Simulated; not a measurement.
Values are calculated unless marked as measured or tabulated.
Species: He II. Configuration: 2s1 (not the ground configuration). Code: a radial shooting solver on a logarithmic mesh with Libxc functionals. Model: scalar-relativistic Kohn-Sham, PBE, spin-polarised, spherical densities, point nucleus; open shells are filled with parallel spins first.

Normalised radial functions P(r) = r R(r), r in bohr:

r         1s up    2s up   2p up
0.03035  0.1763   0.0584  0.0010
0.03314  0.1914   0.0634  0.0012
0.03648  0.2092   0.0693  0.0014
0.04015  0.2286   0.0757  0.0017
0.0442   0.2495   0.0827  0.0020
0.04865  0.2721   0.0901  0.0024
0.05355  0.2965   0.0982  0.0029
0.05848  0.3205   0.1061  0.0035
0.06437  0.3485   0.1153  0.0042
0.07085  0.3785   0.1252  0.0051
0.07799  0.4105   0.1357  0.0061
0.08585  0.4445   0.1468  0.0073
0.0945   0.4806   0.1586  0.0088
0.1032   0.5153   0.1699  0.0104
0.1136   0.5551   0.1827  0.0124
0.125    0.5965   0.1961  0.0149
0.1376   0.6395   0.2098  0.0178
0.1515   0.6838   0.2237  0.0212
0.1668   0.7289   0.2378  0.0253
0.1821   0.7706   0.2505  0.0297
0.2005   0.8160   0.2641  0.0353
0.2207   0.8606   0.2770  0.0419
0.2429   0.9037   0.2888  0.0496
0.2674   0.9443   0.2991  0.0585
0.292    0.9786   0.3068  0.0680
0.3214   1.0117   0.3129  0.0798
0.3538   1.0392   0.3158  0.0935
0.3894   1.0599   0.3149  0.1091
0.4286   1.0727   0.3095  0.1269
0.4718   1.0764   0.2988  0.1469
0.5152   1.0709   0.2839  0.1674
0.5672   1.0546   0.2612  0.1922
0.6243   1.0267   0.2312  0.2195
0.6872   0.9869   0.1935  0.2492
0.7564   0.9353   0.1478  0.2811
0.8327   0.8727   0.0940  0.3150
0.9093   0.8073   0.0379  0.3477
1.001    0.7298  -0.0300  0.3852
1.102    0.6483  -0.1039  0.4240
1.213    0.5641  -0.1824  0.4628
1.335    0.4799  -0.2635  0.5007
1.458    0.4061  -0.3388  0.5348
1.605    0.3316  -0.4195  0.5703
1.766    0.2629  -0.4925  0.5981
1.944    0.2014  -0.5537  0.6158
2.14     0.1489  -0.6005  0.6230
2.356    0.1060  -0.6290  0.6176
2.572    0.0746  -0.6362  0.5997
2.832    0.0485  -0.6217  0.5655
3.117    0.0299  -0.5850  0.5172
3.431    0.0173  -0.5299  0.4583
3.777    0.0094  -0.4620  0.3930
4.157    0.0047  -0.3876  0.3258
4.54     0.0024  -0.3187  0.2659
4.997    0.0010  -0.2471  0.2054
5.501    0.0004  -0.1828  0.1520
6.055    0.0001  -0.1284  0.1072
6.665    0.0000  -0.0850  0.0715
7.337    0.0000  -0.0528  0.0449
8.012    0.0000  -0.0322  0.0277
8.819    0.0000  -0.0174  0.0153
9.707    0.0000  -0.0087  0.0078

1s up (empty): eigenvalue -53.457 eV, 0 radial nodes, <r> = 0.706 bohr, 90 % of the charge inside 1.26 bohr. 2s up: eigenvalue -11.218 eV, 1 radial node at r = 0.960 bohr, <r> = 2.91 bohr, 90 % of the charge inside 4.40 bohr. 2p up (empty): eigenvalue -10.426 eV, 0 radial nodes, <r> = 2.59 bohr, 90 % of the charge inside 4.09 bohr.

The calculation behind this took 0.04 s (wall time) on one thread (processor not recorded).
